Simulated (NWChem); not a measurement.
```
     SMILES           formula  geometry optimised at
-  --------  ----------------  ---------------------
A  [O]=[Mg]               MgO          PBE0/def2-SVP
B  [Be]=[O]               BeO          PBE0/def2-SVP
C   N[Si]Cl  SiNH2Cl, singlet          PBE0/def2-SVP
D  [O]=[Ca]               CaO          PBE0/def2-SVP
```

Question: Rank by vertical ionisation energy (ΔSCF), lowest first, as NWChem gives it at PBE/def2-SVP. Flexible species stand in one conformer each, which need not be the lowest.

Answer: D (7.21 eV), A (8.17 eV), C (9.17 eV), B (10.50 eV)
